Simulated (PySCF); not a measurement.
CH5AlCl2S (SMILES S.[CH3][Al]([Cl])[Cl]), singlet, at the geometry of the source list.

Input for PySCF:
```python
from pyscf import gto, scf, solvent

mol = gto.Mole()
mol.atom = '''
    Al    0.984800   -0.198500    0.052700
    Cl    2.123600   -1.249300   -1.278800
    Cl    1.237000   -0.645600    2.046900
    C     0.079100    1.508400   -0.425200
    H    -0.653200    1.814300    0.324800
    H    -0.442000    1.451400   -1.383800
    H     0.777100    2.340500   -0.516700
    S    -1.319000   -1.632000   -0.217800
    H    -0.879200   -2.507000    0.682200
    H    -1.908100   -0.882200    0.715600
'''
mol.basis = '6-31g'
mol.charge = 0
mol.spin = 0
mol.verbose = 4
mol.build()

mf = scf.RHF(mol)
mf = mf.PCM()
mf.with_solvent.method = 'IEF-PCM'
mf.with_solvent.eps = 32.613
mf.with_solvent.vdw_scale = 1.1
mf.kernel()
```

Q: What is the computed total energy (PySCF with HF/6-31G, IEF-PCM(methanol))?

A: -1599.2142 Eh

Q: Predict the HOMO energy from HF/6-31G, IEF-PCM(methanol).

A: -10.82 eV

Q: Estimate the nuclear repulsion energy that HF/6-31G, IEF-PCM(methanol) returns for this input.

A: 412.4283 Eh

Q: Predict the Mulliken (on the basis functions themselves) charges in atom order from HF/6-31G, IEF-PCM(methanol).

A: Al1 1.26, Cl2 -0.50, Cl3 -0.52, C4 -0.91, H5 0.19, H6 0.19, H7 0.18, S8 -0.22, H9 0.17, H10 0.17
